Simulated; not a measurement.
## Which isomer of C2H5BeBr gives these data?

These gas-phase data were calculated for one isomer of C2H5BeBr at B3LYP-D3(BJ)/def2-SVP (harmonic, unscaled wavenumbers; equilibrium rotational constants with average atomic masses):

- rotational constants: 30.1, 1.809, 1.744 GHz
- all wavenumbers above 1500 cm⁻¹: 3159, 3091, 3041, 2999, 2186

Candidates:

(1) `[BeH][CH2]CBr`, a singlet
(2) `C[CH2][Be][Br]`, a singlet

Q: Assign the data to one candidate and say why.

A: Candidate (1). 4 modes lie between 2750 and 3290 cm⁻¹, one for each C–H bond, while (2) has 5.

The same quantities for all candidates:

```tsv
	rotational constants (GHz)	wavenumbers above 1500 cm⁻¹	E above the lowest, B3LYP-D3(BJ)/def2-SVP (kcal/mol)
(1)	30.1, 1.809, 1.744	3159, 3091, 3041, 2999, 2186	53.2
(2)	25.85, 1.341, 1.296	3096, 3087, 3023, 3016, 2987	0.0
```

Harmonic stretches to hydrogen usually lie a few per cent above observed fundamentals. Each candidate is one conformer. Programs: an electronic-structure code.

Cost: 4 timed runs behind this (inputs of 9 atoms) needed 11 to 73 s of wall time each, on 2 threads of Arm Neoverse V2. Launch command: `dft run input.yaml --threads 2 --pin off --max-ram 4350MiB --events-out events.jsonl --progress --plain --runs-dir runs`. The hosts were shared, and the program was a development build.
